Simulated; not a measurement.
Results of a calculation; reference values are marked as such.
All-electron atom: At VIII in [Xe] 4f14 5d9.5 5f0.5 (fractional occupations, a model configuration).

Code: a radial shooting solver on a logarithmic mesh with Libxc functionals. Model: scalar-relativistic Kohn-Sham, LDA (Slater exchange, VWN5 correlation), spin-polarised, spherical densities, finite nucleus; open shells are filled with parallel spins first (spin-orbit coupling, left out, can overturn this in heavy ions); Fermi nuclear charge, rms radius 5.5391 fm.

Energy parts (eV):
part                       energy
total                  -621387.08
kinetic                 709210.26
electron-nucleus      -1549812.95
Hartree                 229997.47
exchange-correlation    -10781.87

Orbitals (lengths in bohr, moments of r in powers of bohr):
orbital,occ.,eigenvalue (eV),<r^2>,<r^4>,<r>
1s up,1,-95875.07,0.0003257,2.961e-07,0.01530
1s down,1,-95875.07,0.0003257,2.961e-07,0.01530
2s up,1,-17458.58,0.004916,0.00004206,0.06435
2s down,1,-17458.51,0.004916,0.00004206,0.06435
2p up,3,-14875.16,0.004238,0.00003572,0.05884
2p down,3,-14875.10,0.004238,0.00003572,0.05884
3s up,1,-4327.512,0.03156,0.001500,0.1660
3s down,1,-4327.449,0.03155,0.001500,0.1660
3p up,3,-3594.212,0.03296,0.001700,0.1686
3p down,3,-3594.146,0.03296,0.001700,0.1686
3d up,5,-2877.438,0.02732,0.001305,0.1528
3d down,5,-2877.364,0.02732,0.001305,0.1528
4s up,1,-1086.892,0.1491,0.03194,0.3635
4s down,1,-1086.801,0.1491,0.03194,0.3635
4p up,3,-846.5039,0.1715,0.04319,0.3886
4p down,3,-846.4145,0.1715,0.04318,0.3886
4d up,5,-578.2107,0.1904,0.05656,0.4064
4d down,5,-578.1094,0.1904,0.05653,0.4064
4f up,7,-284.4598,0.2065,0.08009,0.4172
4f down,7,-284.3365,0.2063,0.07992,0.4171
5s up,1,-274.9030,0.6895,0.6738,0.7852
5s down,1,-274.4593,0.6887,0.6721,0.7847
5p up,3,-204.6992,0.8835,1.128,0.8869
5p down,3,-204.1619,0.8821,1.125,0.8862
5d up,5,-125.7765,1.319,2.647,1.078
5d down,4.5,-125.1259,1.317,2.636,1.077
5f up,0.5,-59.1139,3.281,17.35,1.689
5f down,0,-58.3508,3.292,17.54,1.691

The highest occupied level is 5f up at -59.114 eV. The electron density at the nucleus is 3.79e+06 e/bohr^3 (large components only). The spin density at the nucleus is -6.757 e/bohr^3 (1s -0.161, 2s -0.757, 3s -0.419, 4s 0.734, 5s -6.155). The density falls to 0.001 e/bohr^3 at r = 2.78 bohr. Summed over all electrons, <r^2> = 27.53 bohr^2, which gives a Langevin (diamagnetic) susceptibility term of -21.8 x 10^-6 cm^3/mol. Spin moment in Bohr magnetons: 1.

Run time: the calculation behind this took 0.26 s on one thread (processor not recorded).
